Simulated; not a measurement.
# Abstraction of H: C2H6O2Si + CHO2 → C2H5O2Si + CH2O2

Species: C2H6O2Si `CC(=O)O[SiH3]`, singlet; CHO2 `O=[C]O`, doublet; C2H5O2Si `CC(=O)O[SiH2]`, doublet; CH2O2 (formic acid) `O=CO`, singlet. A radical takes H: the energy is the difference in strength between the Si–H bond broken and the C–H bond made.

Shapes, held fixed at every level: PBE0-D4/def2-TZVP. Flexible molecules stand in one conformer, not always the lowest. Programs: an electronic-structure code. The zero-point and thermal change to 298 K, harmonic and unscaled (PBE0-D4/def2-TZVP), is +8.7 kJ/mol.

**Question.** Estimate ΔH(298 K) of this reaction.

**Answer.** The highest level, CCSD(T)/CBS estimate, gives ΔH(298 K) = -25.4 kJ/mol; the levels span -40.8 to -21.6. The column of differences is taken from that level and isn't an error. No measured value is set beside it here. Open shells run unrestricted. The CBS estimate extrapolates MP2 from def2-TZVPP and def2-QZVPP and adds CCSD(T) − MP2 in the triple-zeta set, cores frozen.

```csv
level,kind,ΔH(298 K) (kJ/mol),less CCSD(T)/CBS estimate
SPW92/def2-TZVPP,LDA,-40.8,-15.4
r2SCAN-D4/def2-TZVPP,meta-GGA,-28.1,-2.7
PBE0-D4/def2-TZVPP,global hybrid,-33.0,-7.6
r2SCAN0-D4/def2-TZVPP,global hybrid,-27.9,-2.5
wB97X-V/def2-TZVPP,range-separated hybrid,-21.6,+3.8
CCSD(T)/def2-TZVPP,coupled cluster or CI,-25.2,+0.2
CCSD(T)/CBS estimate,coupled cluster or CI,-25.4,0.0
```

Cost: 28 of the runs behind this (inputs of 4 to 11 atoms) took 0.75 s to 21 min of wall time each (median 4.3 s), on 2 to 4 threads of AMD EPYC or Arm Neoverse V2 (where recorded). Some hosts were shared with other jobs. The program was a development build.
